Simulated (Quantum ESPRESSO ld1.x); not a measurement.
Values are calculated unless marked as measured or tabulated.
One sound ld1.x (Quantum ESPRESSO 7.5) input for neutral uranium gives E = -27965.154 hartree in 25 iterations:

```
 &input
    zed=92.0,
    iswitch=1,
    rel=1,
    lsd=1,
    dft='PW',
    config='[Rn] 5f3 6d1 7s2',
    prefix='ld1',
    max_out_wfc=37,
    file_charge='ld1.rho',
 /
```

Changed or added lines, one case at a time, and what came of them:

- config='[Rn] 5f3 6d1 7s2 7d-1': harmless. A negative occupation marks a state as unused; the result equals that of the sound run.
- tr2=1e-25: usable despite the warning. The threshold lies below the rounding noise, so the cycle runs to its limit and warns, but the energy differs from the sound run by less than 1e-5 hartree.
- tr2=1e-2: inaccurate. The cycle stops early, after 5 iterations, and the energy is off by +4.495 hartree against the sound run.
- config='[Rn] 5f3 6d1 7s2 1s1': refused. The program stops in occ_spin with "wrong occupations": the bracketed core already holds 1s.
- config='[Rn] 5f3 6d1 7s': refused. The program stops in el_config with "no occupancy field?": each term needs its occupation.
- beta=0.01: harmless. The cycle still converges, in 121 iterations against 25.
- zed=-3.0: refused. The program stops in ld1_readin with "wrong nuclear charge zed:  -3.00": zed must lie above 0 and at most 103.
